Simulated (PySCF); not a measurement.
**How a change of structure moves an absorption spectrum**

Method: TDDFT wB97X-D/def2-SVPD, vertical, gas phase, core orbitals frozen in the response in PySCF. Geometries: PBE0-D3(BJ)/def2-SVP; one conformer of each isolated species. Triplets are in the Tamm–Dancoff approximation. Relativistic effects are left out although some hold elements past zinc.

Parent: `O=[C](O)[GeH3]`, with lowest singlet excitation energy 5.25 eV, lowest triplet energy 4.64 eV, LUMO energy 1.14 eV, HOMO–LUMO gap 11.02 eV, mean static polarisability 52.2 au, S1–T1 gap 0.61 eV. Its spectrum: 5.25 eV (f 0.003); 7.41 eV (f 0.116); 7.92 eV (f 0.064); 8.11 eV (f 0.115); 8.20 eV (f 0.008).

**Question.** Give the shifts from the parent for: H on Ge replaced by OiPr (`CC(C)[O][GeH2][C](=O)O`); H on Ge replaced by CH2F (`O=[C](O)[GeH2][CH2]F`); H on Ge replaced by CH2Cl (`O=[C](O)[GeH2][CH2]Cl`); H on Ge replaced by COCH3 (`C[C](=O)[GeH2][C](=O)O`); H on Ge replaced by N=CH2 (`C=[N][GeH2][C](=O)O`); H on Ge replaced by N-pyrrolidinyl (`O=[C](O)[GeH2][N]1CCCC1`).

**Answer.** 

```json
{"change": "H on Ge replaced by OiPr", "SMILES": "CC(C)[O][GeH2][C](=O)O", "Δ S1 (eV)": "-0.07", "Δ T1 (eV)": "-0.08", "Δ LUMO (eV)": "-0.05", "Δ gap (eV)": "-0.44", "Δ α (au)": "+38.1", "Δ S1−T1 (eV)": "+0.01"}
{"change": "H on Ge replaced by CH2F", "SMILES": "O=[C](O)[GeH2][CH2]F", "Δ S1 (eV)": "0.00", "Δ T1 (eV)": "0.00", "Δ LUMO (eV)": "-0.07", "Δ gap (eV)": "-0.05", "Δ α (au)": "+11.5", "Δ S1−T1 (eV)": "0.00"}
{"change": "H on Ge replaced by CH2Cl", "SMILES": "O=[C](O)[GeH2][CH2]Cl", "Δ S1 (eV)": "0.00", "Δ T1 (eV)": "+0.01", "Δ LUMO (eV)": "-0.13", "Δ gap (eV)": "-0.09", "Δ α (au)": "+23.5", "Δ S1−T1 (eV)": "-0.01"}
{"change": "H on Ge replaced by COCH3", "SMILES": "C[C](=O)[GeH2][C](=O)O", "Δ S1 (eV)": "-1.57", "Δ T1 (eV)": "-1.54", "Δ LUMO (eV)": "-0.70", "Δ gap (eV)": "-1.65", "Δ α (au)": "+26.4", "Δ S1−T1 (eV)": "-0.03"}
{"change": "H on Ge replaced by N=CH2", "SMILES": "C=[N][GeH2][C](=O)O", "Δ S1 (eV)": "-1.01", "Δ T1 (eV)": "-0.99", "Δ LUMO (eV)": "-0.19", "Δ gap (eV)": "-1.22", "Δ α (au)": "+17.0", "Δ S1−T1 (eV)": "-0.03"}
{"change": "H on Ge replaced by N-pyrrolidinyl", "SMILES": "O=[C](O)[GeH2][N]1CCCC1", "Δ S1 (eV)": "-0.51", "Δ T1 (eV)": "-0.45", "Δ LUMO (eV)": "-0.02", "Δ gap (eV)": "-1.71", "Δ α (au)": "+50.1", "Δ S1−T1 (eV)": "-0.06"}
```

S1 falls most with H on Ge replaced by COCH3 (-1.57 eV), and none raises it by more than 0.03 eV. S1 is simply the lowest singlet of each species and needn't be the same kind of state throughout. Over these 6 changes the shifts of S1 and of the HOMO–LUMO gap correlate with r = 0.82.

Cost: 7 timed runs behind this (TDDFT wB97X-D/def2-SVPD; inputs of 8 to 20 atoms) took 27 s to 5 min of wall time each (median 2.7 min), on one thread of Arm Neoverse N1 or Arm Neoverse V2 (where recorded). Some hosts were shared, so the times are rough.
